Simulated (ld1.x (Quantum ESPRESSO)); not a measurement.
# Er (Z = 68): TM pseudisation with PBEsol, scalar-relativistic reference atom.

* Element: erbium (Er)
* Generator: ld1.x (Quantum ESPRESSO) 7.5
* Type: norm-conserving Troullier–Martins (Kleinman–Bylander form)
* Functional: PBEsol
* Relativity: scalar-relativistic
* Frozen core: [Kr] 4d10
* Valence charge: 22
* Reference configuration: 4f12 5s2 5p6 5d0 6s2 6p0
* Partial waves: 5s (bound): rc 2.10 bohr; 5p (bound): rc 1.35 bohr; 4f (bound): rc 1.15 bohr; 5d (bound, empty): rc 3.30 bohr
* Local potential: the d channel
* Core correction: a·sin(br)/r model core inside 0.60 bohr

Occupied shells without a wave of their own: 6s. They enter only through the test configuration that unscreens the potential, and ld1.x also counts them in the model core charge.

All-electron outer shells of the reference configuration (PBEsol, scalar-relativistic, ld1.x):

```
shell  level (eV)  outermost node (bohr)  outermost maximum (bohr)
   4p     -314.23                   0.27                      0.49
   4d     -165.22                   0.25                      0.51
   5s      -51.90                   0.60                      1.11
   5p      -26.42                   0.65                      1.28
   6s       -3.85                   1.52                      3.38
   4f       -3.18                      –                      0.51
   6p       -1.11                   1.87                      4.68
   5d       -0.93                   0.73                      2.10
```

Q: Does this generation succeed?

A: No. ld1.x (Quantum ESPRESSO) 7.5 stopped with "run_pseudo: Errors in PS-KS equation": the pseudo-atom solver did not find the valence states with the expected number of nodes, which is the usual sign of a ghost state. Before that it printed "Warning: n=4, l=3 expected 0 nodes, found 1".

Time and hardware: the run behind this lasted 2 s of wall time on one thread (processor not recorded).
